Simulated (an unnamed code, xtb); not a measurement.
**How methods differ on CH6AlClSi (SMILES [CH3][Al]([SiH3])[Cl])**

The species is CH6AlClSi (10 atoms), meant as a singlet with charge 0. As SMILES, `[CH3][Al]([SiH3])[Cl]`. The coordinates come from a PBE0-D4/def2-TZVP relaxation.

Each level gives the dipole moment (D). The values are calculated.

```csv
level,kind,program,value (D)
GFN2-xTB,semi-empirical,xtb,1.92
GFN0-xTB,semi-empirical,xtb,1.80
GFN1-xTB,semi-empirical,xtb,3.28
HF/STO-3G,Hartree–Fock,unnamed code,2.87
HF/3-21G,Hartree–Fock,unnamed code,2.93
HF/def2-SVP,Hartree–Fock,unnamed code,1.76
B3LYP/6-31G* (spherical functions),global hybrid,unnamed code,2.02
PBE0/6-31G* (spherical functions),global hybrid,unnamed code,2.08
B3LYP/6-31G* (Cartesian functions),global hybrid,unnamed code,2.02
PBE0/def2-SVP,global hybrid,unnamed code,1.72
```

The values span 1.72 to 3.28 D. Sets without polarisation functions give poor dipoles. Without the sets that lack polarisation functions the rows with a basis span only 1.72 to 2.08 D.

Wall time of the runs with 10 atoms in the input: unnamed code (7 runs), 3.3 to 28 s each. They ran on one thread of various AMD EPYC and Intel Xeon processors. Each time covers all that its run computed. The hosts were shared, and the unnamed code was a development build.
